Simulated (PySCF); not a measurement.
Isomers of C6H9NO, one GFN2-xTB conformer each. Single-point energies are computed at CAM-B3LYP/def2-SVPD (PySCF, gas phase, no added dispersion term), electronic only.

Task: Rank them by CAM-B3LYP/def2-SVPD energy, lowest first (kJ/mol).
A. `[CH3:1][C:2]#[C:3][C@H:4]([CH3:5])[NH:6][CH:7]=[O:8]` with C3–C4–N6–C7 -126°, C4–N6–C7–O8 0°
B. `[CH2:1]=[CH:2][CH:3]([CH:4]=[CH2:5])[NH:6][CH:7]=[O:8]` with C1–C2–C3–C4 -114°, C2–C3–C4–C5 117°, C2–C3–N6–C7 -124°, C3–N6–C7–O8 0°
C. `[CH3:1][NH:2][c:3]1[cH:4][cH:5][o:6][c:7]1[CH3:8]` with C1–N2–C3–C4 28°
D. `CN(C)c1ccco1`
E. `[NH2:1][C:2](=[O:3])[CH:4]1[CH2:5][CH:6]=[CH:7][CH2:8]1` with H–N1–C2–O3 0° and 180°, N1–C2–C4–C5 58°, C2–C4–C5–C6 -105°, C4–C5–C6–C7 -9°, C6–C7–C8–C4 10°, C2–C4–C8–C7 105°
F. `[CH3:1][CH2:2][CH2:3][c:4]1[n:5][cH:6][cH:7][o:8]1` with C1–C2–C3–C4 67°, C2–C3–C4–N5 -102°
G. `[CH2:1]=[CH:2][CH2:3]/[CH:4]=[CH:5]/[NH:6][CH:7]=[O:8]` with C1–C2–C3–C4 -116°, C2–C3–C4–C5 -117°, C4–C5–N6–C7 179°, C5–N6–C7–O8 1°

Result: E (0.0), F (42.0), C (91.8), G (99.2), D (109.5), B (130.8), A (146.1).

As drawn, the lowest has a C=C bond outside aromatic rings, which the highest lacks; the highest has a C≡C bond, which the lowest lacks. Neighbours about 10 kJ/mol apart or less (CNc1ccoc1C and C=CC/C=C/NC=O; C=CC/C=C/NC=O and CN(C)c1ccco1) can change places with a better method, another conformer or zero-point energy. GFN2-xTB itself gives, in the same order: 45.9, 0.0, 46.0, 160.0, 38.4, 192.5, 163.4. GFN2-xTB puts CCCc1ncco1 lowest instead; measured from each level's own lowest isomer, the values differ by up to 71.1 kJ/mol (CN(C)c1ccco1: 38.4 against 109.5).

Task: Which frontier levels, dipoles and rotational constants go with these structures?

Result: 
| SMILES | HOMO (eV, CAM-B3LYP/def2-SVPD) | LUMO (eV) | dipole (D) | A, B, C (MHz) |
| --- | --- | --- | --- | --- |
| NC(=O)C1CC=CC1 | -8.56 | 1.07 | 4.12 | 4043, 1568, 1555 |
| CCCc1ncco1 | -8.27 | 1.02 | 1.33 | 4537, 1412, 1294 |
| CNc1ccoc1C | -6.60 | 1.25 | 1.65 | 3348, 1817, 1204 |
| C=CC/C=C/NC=O | -7.98 | 0.50 | 3.61 | 8764, 675.0, 657.9 |
| CN(C)c1ccco1 | -6.50 | 1.27 | 1.44 | 4631, 1660, 1250 |
| C=CC(C=C)NC=O | -8.87 | 0.58 | 3.89 | 2300, 1593, 1150 |
| CC#C[C@H](C)NC=O | -8.69 | 1.01 | 4.30 | 3746, 994.5, 860.5 |

Time and hardware: 7 timed runs behind this (TDDFT CAM-B3LYP/def2-SVPD; inputs of 17 atoms) took 33 s to 1.7 min of wall time each (median 58 s), on one thread of various AMD EPYC, Arm Neoverse and Intel Xeon processors (where recorded). Some hosts were shared with other jobs.
